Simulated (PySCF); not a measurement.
Molecule: SMILES C[SiH2][SeH], CH$_{6}$SeSi.

Bonds (- single, = double, # triple, : aromatic): C1-Si2, Si2-Se3. C1 carries H4, H5, H6; Si2 carries H7, H8; Se3 carries H9.

Frames of a GFN2-xTB Langevin trajectory at 300 K; GIAO PBE0/pcSseg-1 shieldings in PySCF 2.14.0 with density-fitted response routines, gas phase, non-relativistic; equivalent atoms averaged within each frame.

Scale: 13C (σref 186.93), 29Si (σref 349.16), 1H (σref 31.72) against TMS; Me2Se for 77Se (σref 1758.31) (reference shieldings calculated alike). The references are static minima.

**Question.** How do the shifts (ppm) fluctuate along the trajectory?

**Answer.** 
```
         time (fs)    C1    Si2   Se3  H7/H8  H4/H5/H6     H9
optimised geometry   1.2  -30.9  -470   4.96      0.45  -0.29
               250  -5.0  -32.5  -513   5.40      0.65  -0.30
               425  -1.5  -22.2  -426   6.14      0.96   0.90
               625  -6.9  -26.3  -474   5.74      0.88  -0.65
               800   4.4  -33.9  -437   5.08      1.48   0.08
              1000   4.7  -18.8  -482   4.93      1.71  -1.56
    mean of frames  -0.9  -26.7  -466   5.46      1.14  -0.31
standard deviation   5.3    6.5    35   0.49      0.44   0.91
```

5 frames give an uncertainty of the mean of about the standard deviation over 2.2 at best, since frames this close in time may not be independent; classical motion lacks zero-point vibration, and the reference would need the same averaging.

Run times: 6 timed runs behind this (PBE0/pcSseg-1 NMR shielding; inputs of 9 atoms) took 10 to 19 s of wall time each (median 11 s), on one thread of AMD EPYC or Arm Neoverse N1. The hosts were shared, so the times are rough.
